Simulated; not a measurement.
Values are calculated unless marked as measured or tabulated.
Question: Species: Cn I. Configuration: [Rn] 5f14 6d10 7s2 (a chosen configuration; the ground configuration is not known). Code: a radial shooting solver on a logarithmic mesh with Libxc functionals. Model: scalar-relativistic Kohn-Sham, r2SCAN, spin-polarised, spherical densities, finite nucleus; meta-GGA in the generalised Kohn-Sham scheme; Fermi nuclear charge, rms radius 6.07 fm (estimated from 0.836 A^(1/3) + 0.57 fm); hard spherical wall at 2.5 bohr. Some entries of the table are withheld. Estimate them.

| orbital | occ. | eigenvalue (hartree) | <r^2> (bohr^2) | <1/r> (bohr^-1) |
|---|---|---|---|---|
| 1s | 2 | -7066.828 | 0.0001406 | 187.1 |
| 2s | 2 | -1438.931 | 0.002043 | 44.20 |
| 2p | 6 | -1080.686 | 0.002131 | 31.38 |
| 3s | 2 | -385.1216 | 0.01330 | 15.75 |
| 3p | 6 | -289.3591 | 0.01600 | 12.29 |
| 3d | 10 | -231.0335 | 0.01370 | 11.04 |
| 4s | 2 | -109.1507 | 0.05944 | 6.872 |
| 4p | 6 | (1) | 0.07527 | 5.590 |
| 4d | 10 | -55.83932 | 0.08135 | 4.994 |
| 4f | 14 | -35.17941 | 0.07369 | 4.627 |
| 5s | 2 | -27.19252 | 0.2312 | 3.233 |
| 5p | 6 | -16.96431 | 0.3100 | 2.647 |
| 5d | 10 | -8.85900 | 0.3992 | 2.261 |
| 6s | 2 | -3.86619 | 0.9930 | 1.450 |
| 5f | 14 | -1.44514 | 0.6030 | 1.809 |
| 6p | 6 | -1.21516 | 1.526 | 1.106 |
| 6d | 10 | 0.87288 | 2.145 | (2) |
| 7s | 2 | 1.38273 | 2.700 | 0.8529 |
| 6f | 0 | 2.88268 | 2.655 | 0.8103 |
| 7p | 0 | 2.88923 | 2.752 | 0.8931 |
| 7d | 0 | 4.85137 | 2.609 | 0.9572 |

Answer: 
(1) 4p eigenvalue (hartree): -78.12063
(2) 6d <1/r> (bohr^-1): 0.8849

Time and hardware: the calculation behind this needed 0.41 s of wall time on one thread (processor not recorded).
